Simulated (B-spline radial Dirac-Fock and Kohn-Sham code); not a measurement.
# Characteristic X-ray lines: Hs¹⁵⁺

System: the Hs¹⁵⁺ ion, configuration [Rn] 5f7 (tabulated as the ground configuration, which this calculation does not bear out).

Model: Dirac-Fock energy differences between relaxed states, corrected for Breit and QED terms. Program: a radial finite-basis atomic code. A line energy is the difference of two single-hole energies; the list is a selection of electric-dipole transitions between resolved j subshells. Correlation and solid-state effects are left out.

```tsv
line	energy (keV)	wavelength (Å)
K-P3	173.067	0.071640
K-P2	173.018	0.071660
K-O3	172.650	0.071812
K-O2	172.482	0.071883
K-N3	171.225	0.072410
K-N2	170.629	0.072663
K-M3	166.323	0.074544
K-M2	164.218	0.075500
K-L3	148.036	0.083753
K-L2	139.320	0.088993
L1-P3	34.806	0.35622
L1-P2	34.758	0.35671
L1-O3	34.389	0.36053
L1-O2	34.221	0.36231
L2-P1	33.654	0.36840
L2-O4	33.488	0.37024
L2-O1	33.057	0.37506
L1-N3	32.964	0.37612
L1-N2	32.368	0.38305
L2-N4	32.268	0.38424
L2-N1	31.075	0.39899
L1-M3	28.062	0.44182
L2-M4	27.749	0.44680
L1-M2	25.957	0.47765
L3-P1	24.939	0.49716
L3-O5	24.798	0.49999
L3-O4	24.772	0.50050
L2-M1	24.407	0.50799
L3-O1	24.341	0.50936
L3-N5	23.652	0.52420
```
